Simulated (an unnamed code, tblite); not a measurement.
Removing and adding an electron: C17H40Si17, a nanocrystal cut from wurtzite SiC (hydrogen-capped). The state is a singlet with charge 0. Geometry: PBE-D4/def2-SVP. The unnamed code, gas phase; energy differences of separate SCF runs; the oxidised species was run as a doublet alone; the reduced species was run as a doublet alone.

Cartesian coordinates in Å:
```
C -0.886 -2.988 -3.104
Si -1.848 -1.449 -3.628
Si 0.712 0.289 -3.723
C -1.022 0.116 -2.939
Si -2.066 1.624 -3.431
C -1.326 3.203 -2.707
Si -0.618 -3.089 -1.233
C -2.301 -3.280 -0.364
Si 1.971 -1.330 -1.380
C 2.027 0.296 -2.363
C 0.243 -1.508 -0.595
Si -0.833 0.007 -1.037
Si -2.652 -1.802 0.764
C -2.541 -0.168 -0.198
Si 1.752 1.759 -1.182
C 0.023 1.591 -0.396
Si -1.058 3.102 -0.836
Si -2.872 1.299 0.963
C -2.743 2.943 0.035
Si 3.206 -2.972 0.962
C 3.287 -1.342 -0.014
C 1.477 -3.119 1.741
Si 0.412 -1.613 1.308
C -1.318 -1.753 2.111
Si 3.003 0.140 1.139
C 3.065 1.782 0.187
C 1.281 -0.033 1.940
Si 0.192 1.475 1.506
Si -1.603 -0.327 3.324
C -1.532 1.268 2.305
Si 2.765 3.246 1.361
C 1.038 3.049 2.137
Si 1.474 -0.141 3.828
C -0.238 -0.314 4.641
H -1.435 -3.897 -3.434
H 0.097 -2.994 -3.621
H -1.935 -1.348 -5.131
H -3.262 -1.547 -3.109
H 0.968 -0.848 -4.684
H 0.797 1.564 -4.529
H -2.152 1.703 -4.936
H -3.476 1.455 -2.916
H -0.359 3.414 -3.211
H -2.000 4.061 -2.924
H 0.263 -4.277 -0.926
H -3.108 -3.383 -1.121
H -2.314 -4.205 0.252
H 2.233 -2.482 -2.325
H 3.029 0.397 -2.837
H -4.021 -1.931 1.389
H -3.330 -0.173 -0.983
H 1.840 3.047 -1.970
H -0.350 4.354 -0.373
H -4.240 1.153 1.587
H -3.563 3.027 -0.710
H -2.880 3.771 0.764
H 3.469 -4.130 0.033
H 4.271 -2.976 2.030
H 4.291 -1.246 -0.484
H 0.974 -4.039 1.378
H 1.563 -3.204 2.845
H -1.359 -2.714 2.672
H 4.065 0.147 2.215
H 4.068 1.889 -0.283
H -2.954 -0.465 3.986
H -1.703 2.134 2.983
H 2.854 4.539 0.590
H 3.828 3.264 2.431
H 0.408 3.928 1.887
H 1.121 3.005 3.243
H 2.351 -1.316 4.182
H 2.180 1.092 4.337
H -0.288 -1.252 5.234
H -0.414 0.524 5.348
```

The xTB rows come from tblite. Single mean-field runs in def2-SVP are fitted with def2-universal-jkfit. HOMO above LUMO, or a gap near zero within one spin, warns that the state may not be the lowest or that an electron is smeared out.

Question: Estimate orbital energies and vertical ionisation energies and electron affinities at: GFN1-xTB; GFN2-xTB; PBE-D4/def2-SVP; PBE0-D4/def2-SVP; CAM-B3LYP-D4/def2-SVP.

Answer: 
| level | −HOMO (eV) | vertical IE (eV) | −LUMO (eV) | vertical EA (eV) | HOMO–LUMO gap (eV) | IE − EA (eV) | remarks |
| --- | --- | --- | --- | --- | --- | --- | --- |
| GFN1-xTB | 9.99 | 11.40 | 5.30 | 3.93 | 4.69 | 7.47 | – |
| GFN2-xTB | 9.37 | 10.87 | 5.03 | 3.62 | 4.34 | 7.25 | – |
| PBE-D4/def2-SVP | 5.94 | – | 0.79 | -0.51 | 5.15 | – | HOMO above zero (-1 doublet), gap within one spin near zero (-1 doublet) |
| PBE0-D4/def2-SVP | 7.07 | 8.16 | 0.02 | -0.83 | 7.05 | 8.99 | HOMO above zero (-1 doublet) |
| CAM-B3LYP-D4/def2-SVP | 8.28 | 8.60 | -1.20 | -1.32 | 9.48 | 9.92 | HOMO above zero (-1 doublet) |

Run but left out: PBE-D4/def2-SVP (charge +1 doublet: an occupied level 0.02 eV above an empty one).   A HOMO above zero means that the electron is unbound at that level or that self-interaction error raises the level; the energy of removing that electron tells which. Raw xTB energy differences between charge states are shifted by several eV; the methods need an empirical correction for them. Sets without diffuse functions give affinities that are too small. A negative affinity means that the extra electron isn't bound; its size then hangs on the basis.

Wall time of the runs with 74 atoms in the input: PBE-D4/def2-SVP single point in the unnamed code (2 runs), 7 to 14 s each on one NVIDIA H100 GPU, with 4 threads; PBE0-D4/def2-SVP single point in the unnamed code (3 runs), 9 to 50 s each on one NVIDIA H100 GPU, with 4 threads; CAM-B3LYP-D4/def2-SVP single point in the unnamed code (3 runs), 14 to 42 s each on one NVIDIA H100 GPU, with 4 threads. They ran on 4 threads of AMD EPYC 7R13, plus one NVIDIA H100 GPU. The times give a sense of scale, and aren't a controlled comparison. The hosts and some GPUs were shared, so the times are rough. The unnamed code was a development build.
